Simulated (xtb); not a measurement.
xtb input (GFN2-xTB):

```bash
xtb mol.xyz --gfn 2 --ohess tight --chrg -1 --uhf 1
```
mol.xyz:
```
2

I      0.80611621     0.00312800     0.02834826
H     -0.79309156     0.03174069    -0.03441429
```

Output:

```
-----------------------------------------------------------
     |                   =====================                   |
     |                           x T B                           |
     |                   =====================                   |
     |                         S. Grimme                         |
     |          Mulliken Center for Theoretical Chemistry        |
     |                    University of Bonn                     |
      -----------------------------------------------------------

   xtb is free software: you can redistribute it and/or modify it under
   the terms of the GNU Lesser General Public License as published by
   the Free Software Foundation, either version 3 of the License, or
   (at your option) any later version.

   xtb is distributed in the hope that it will be useful,
   but WITHOUT ANY WARRANTY; without even the implied warranty of
   MERCHANTABILITY or FITNESS FOR A PARTICULAR PURPOSE.  See the
   GNU Lesser General Public License for more details.

   Cite this work as:
   * C. Bannwarth, E. Caldeweyher, S. Ehlert, A. Hansen, P. Pracht,
     J. Seibert, S. Spicher, S. Grimme, WIREs Comput. Mol. Sci., 2020, 11,
     e01493. DOI: 10.1002/wcms.1493

   for GFN2-xTB:
   * C. Bannwarth, S. Ehlert and S. Grimme., J. Chem. Theory Comput., 2019,
     15, 1652-1671. DOI: 10.1021/acs.jctc.8b01176
   for GFN1-xTB:
   * S. Grimme, C. Bannwarth, P. Shushkov, J. Chem. Theory Comput., 2017,
     13, 1989-2009. DOI: 10.1021/acs.jctc.7b00118
   for GFN0-xTB:
   * P. Pracht, E. Caldeweyher, S. Ehlert, S. Grimme, ChemRxiv, 2019, preprint.
     DOI: 10.26434/chemrxiv.8326202.v1
   for GFN-FF:
   * S. Spicher and S. Grimme, Angew. Chem. Int. Ed., 2020, 59, 15665-15673.
     DOI: 10.1002/anie.202004239

   for ALPB and GBSA implicit solvation:
   * S. Ehlert, M. Stahn, S. Spicher, S. Grimme, J. Chem. Theory Comput.,
     2021, 17, 4250-4261. DOI: 10.1021/acs.jctc.1c00471

   for ddCOSMO and CPCM-X implicit solvation:
   * M. Stahn, S. Ehlert, S. Grimme, J. Phys. Chem. A,
     2023, XX, XXXX-XXXX. DOI: 10.1021/acs.jpca.3c04382

   for DFT-D4:
   * E. Caldeweyher, C. Bannwarth and S. Grimme, J. Chem. Phys., 2017,
     147, 034112. DOI: 10.1063/1.4993215
   * E. Caldeweyher, S. Ehlert, A. Hansen, H. Neugebauer, S. Spicher,
     C. Bannwarth and S. Grimme, J. Chem. Phys., 2019, 150, 154122.
     DOI: 10.1063/1.5090222
   * E. Caldeweyher, J.-M. Mewes, S. Ehlert and S. Grimme, Phys. Chem. Chem. Phys.
     2020, 22, 8499-8512. DOI: 10.1039/D0CP00502A

   for sTDA-xTB:
   * S. Grimme and C. Bannwarth, J. Chem. Phys., 2016, 145, 054103.
     DOI: 10.1063/1.4959605

   in the mass-spec context:
   * V. Asgeirsson, C. Bauer and S. Grimme, Chem. Sci., 2017, 8, 4879.
[...]
largest (>0.10) Wiberg bond orders for each atom

 ---------------------------------------------------------------------------
     #   Z sym  total        # sym  WBO       # sym  WBO       # sym  WBO
 ---------------------------------------------------------------------------
     1  53 I    0.494 --     2 H    0.494
     2   1 H    0.494 --     1 I    0.494
 ---------------------------------------------------------------------------

Topologies differ in total number of bonds
Writing topology from bond orders to xtbtopo.mol

molecular dipole:
                 x           y           z       tot (Debye)
 q only:       -0.678      -0.021      -0.020
   full:       -1.005      -0.015      -0.033       2.557
molecular quadrupole (traceless):
                xx          xy          yy          xz          yz          zz
 q only:       -6.516       0.141       3.263      -0.378       0.006       3.252
  q+dip:       -7.598       0.154       3.806      -0.438       0.006       3.793
   full:       -7.123       0.141       3.568      -0.410       0.006       3.555

           -------------------------------------------------
          |                Geometry Summary                 |
           -------------------------------------------------

      molecular mass/u    :      127.9124126
   center of mass at/Å    :        1.3349251      -0.0063402       0.0490973
  moments of inertia/u·Å² :       -0.2794296E-15   0.7300125E+01   0.7300125E+01
Molecule has the following symmetry elements: (Cinf) (sigma)
It seems to be the Cinfv point group
rotational constants/cm⁻¹ :       -0.6032873E+17   0.2309225E+01   0.2309225E+01

           -------------------------------------------------
          |               Frequency Printout                |
           -------------------------------------------------
 vibrational frequencies (cm⁻¹)
eigval :        0.00     0.00     0.00     0.00     0.00   620.90
 reduced masses (amu)
   1:125.91   2:125.91   3:125.91   4:  2.00   5:  2.00   6:  2.00
 IR intensities (km·mol⁻¹)
   1:  7.62   2:  7.62   3:  7.62   4: 86.66   5: 86.64   6:160.79
 Raman intensities (Ä⁴*amu⁻¹)
   1:  0.00   2:  0.00   3:  0.00   4:  0.00   5:  0.00   6:  0.00
 output can be read by thermo (or use thermo option).
 writing <g98.out> molden fake output.
 recommended (thermochemical) frequency scaling factor: 1.0
           -------------------------------------------------
          |             Thermodynamic Functions             |
           -------------------------------------------------

cin symmetry found (for desy threshold:  0.10E+00) used in thermo

          ...................................................
          :                      SETUP                      :
          :.................................................:
          :  # frequencies                           1      :
          :  # imaginary freq.                       0      :
          :  linear?                              true      :
          :  only rotor calc.                    false      :
          :  symmetry                              cin      :
          :  rotational number                       1      :
          :  scaling factor                  1.0000000      :
          :  rotor cutoff                   50.0000000 cm⁻¹ :
          :  imag. cutoff                  -20.0000000 cm⁻¹ :
          :.................................................:

    mode    ω/cm⁻¹     T·S(HO)/kcal·mol⁻¹    T·S(FR)/kcal·mol⁻¹   T·S(vib)
   ------------------------------------------------------------------------
   ------------------------------------------------------------------------

   temp. (K)  partition function   enthalpy   heat capacity  entropy
                                   cal/mol     cal/K/mol   cal/K/mol   J/K/mol
 298.15  VIB   1.05                   93.384      0.988      0.415
         ROT   89.7                  592.502      1.987     10.924
         INT   94.5                  685.885      2.975     11.339
         TR   0.140E+28             1481.254      4.968     40.433
         TOT                        2167.1391     7.9432    51.7723   216.6154

       T/K    H(0)-H(T)+PV         H(T)/Eh          T*S/Eh         G(T)/Eh
   ------------------------------------------------------------------------
    298.15    0.345356E-02    0.486807E-02    0.245987E-01   -0.197306E-01
   ------------------------------------------------------------------------

         :::::::::::::::::::::::::::::::::::::::::::::::::::::
         ::                  THERMODYNAMIC                  ::
         :::::::::::::::::::::::::::::::::::::::::::::::::::::
         :: total free energy          -4.502370413664 Eh   ::
         ::.................................................::
         :: total energy               -4.482639789249 Eh   ::
         :: zero point energy           0.001414515802 Eh   ::
         :: G(RRHO) w/o ZPVE           -0.021145140217 Eh   ::
         :: G(RRHO) contrib.           -0.019730624415 Eh   ::
         :::::::::::::::::::::::::::::::::::::::::::::::::::::

optimized geometry written to: xtbopt.xyz

           -------------------------------------------------
          | TOTAL ENERGY               -4.482639789249 Eh   |
          | TOTAL ENTHALPY             -4.477771717500 Eh   |
          | TOTAL FREE ENERGY          -4.502370413664 Eh   |
          | GRADIENT NORM               0.000005112173 Eh/α |
          | HOMO-LUMO GAP              12.579241185134 eV   |
           -------------------------------------------------

------------------------------------------------------------------------
Note: The following floating-point exceptions are signalling: IEEE_UNDERFLOW_FLAG IEEE_DENORMAL
normal termination of xtb
------------------------------------------------------------------------
 total:
 SCF:
 ANC optimizer:
 analytical hessian:
```
